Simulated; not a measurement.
All-electron atom: Pa4+ in [Rn] 5f1 (the NIST ground configuration). Calculated with a radial shooting solver on a logarithmic mesh with Libxc functionals: scalar-relativistic Kohn-Sham, r2SCAN, spin-polarised, spherical densities, finite nucleus; open shells are filled with parallel spins first (spin-orbit coupling, left out, can overturn this in heavy ions); meta-GGA in the generalised Kohn-Sham scheme; Fermi nuclear charge, rms radius 5.6995 fm.

Unscreened Slater integrals over Kohn-Sham orbitals (hartree). They are taken over the spin-up orbitals. Empty in this configuration: 6d.

| integral | value |
|---|---|
| F0(5f,5f) | 0.65765 |
| F2(5f,5f) | 0.32937 |
| F4(5f,5f) | 0.21468 |
| F6(5f,5f) | 0.15730 |
| F0(5f,6p) | 0.55986 |
| F2(5f,6p) | 0.26349 |
| G2(5f,6p) | 0.18687 |
| G4(5f,6p) | 0.13753 |
| F0(5f,6s) | 0.62433 |
| G3(5f,6s) | 0.21094 |
| F0(5f,5d) | 0.77591 |
| F2(5f,5d) | 0.36106 |
| F4(5f,5d) | 0.22971 |
| G1(5f,5d) | 0.42059 |
| G3(5f,5d) | 0.25888 |
| G5(5f,5d) | 0.18432 |
| F0(5f,6d) | 0.45344 |
| F2(5f,6d) | 0.17583 |
| F4(5f,6d) | 0.10026 |
| G1(5f,6d) | 0.10753 |
| G3(5f,6d) | 0.083668 |
| G5(5f,6d) | 0.064097 |
| F0(6p,6p) | 0.51013 |
| F2(6p,6p) | 0.28143 |
| F0(6p,6s) | 0.54932 |
| G1(6p,6s) | 0.34999 |
| F0(6p,5d) | 0.61682 |
| F2(6p,5d) | 0.21278 |
| G1(6p,5d) | 0.065139 |
| G3(6p,5d) | 0.062205 |
| F0(6p,6d) | 0.42980 |
| F2(6p,6d) | 0.21644 |
| G1(6p,6d) | 0.24039 |
| G3(6p,6d) | 0.15347 |
| F0(6s,6s) | 0.60487 |
| F0(6s,5d) | 0.70973 |
| G2(6s,5d) | 0.12482 |
| F0(6s,6d) | 0.44879 |
| G2(6s,6d) | 0.12906 |
| F0(5d,5d) | 0.99499 |
| F2(5d,5d) | 0.52801 |
| F4(5d,5d) | 0.35942 |
| F0(5d,6d) | 0.48271 |
| F2(5d,6d) | 0.12351 |
| F4(5d,6d) | 0.056348 |
| G0(5d,6d) | 0.024391 |
| G2(5d,6d) | 0.032173 |
| G4(5d,6d) | 0.027679 |
| F0(6d,6d) | 0.38327 |
| F2(6d,6d) | 0.20858 |
| F4(6d,6d) | 0.14213 |

Derived for the open shells (J is the average intra-shell exchange parameter used in DFT+U). 5f: F4/F2 = 0.652, F6/F2 = 0.478, J = (286 F2 + 195 F4 + 250 F6)/6435 = 0.02726 hartree.

Timing: the calculation behind this took 0.23 s (wall time) on one thread (processor not recorded).
